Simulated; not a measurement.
Pd, 46 electrons, occupied as [Kr] 4d10. Method: scalar-relativistic Kohn-Sham, BLYP, spin-unpolarised, spherical densities, point nucleus; computed with a radial shooting solver on a logarithmic mesh with Libxc functionals.

Normalised radial functions P(r) = r R(r), r in bohr:

| r | 3d | 4p |
|---|---|---|
| 0.002832 | 0.0001 | 0.0044 |
| 0.004293 | 0.0002 | 0.0093 |
| 0.006456 | 0.0007 | 0.0191 |
| 0.009709 | 0.0022 | 0.0386 |
| 0.0146 | 0.0069 | 0.0754 |
| 0.02196 | 0.0205 | 0.1395 |
| 0.03328 | 0.0596 | 0.2384 |
| 0.05005 | 0.1578 | 0.3478 |
| 0.07527 | 0.3769 | 0.3893 |
| 0.1132 | 0.7770 | 0.2228 |
| 0.1702 | 1.3079 | -0.2060 |
| 0.258 | 1.6820 | -0.5900 |
| 0.388 | 1.5003 | -0.3237 |
| 0.5835 | 0.8380 | 0.5629 |
| 0.8775 | 0.2509 | 1.1137 |
| 1.32 | 0.0319 | 0.8033 |
| 1.984 | 0.0013 | 0.2808 |
| 3.008 | 0.0000 | 0.0433 |
| 4.524 | 0.0000 | 0.0024 |

3d: eigenvalue -325.62 eV, 0 radial nodes, <r> = 0.358 bohr, 90 % of the charge inside 0.567 bohr. 4p: eigenvalue -51.181 eV, 2 radial nodes at r = 0.143, 0.457 bohr, <r> = 1.04 bohr, 90 % of the charge inside 1.55 bohr.

The calculation behind this took 0.11 s (wall time) on one thread of Arm Neoverse V2. The host was shared, so the time is rough.
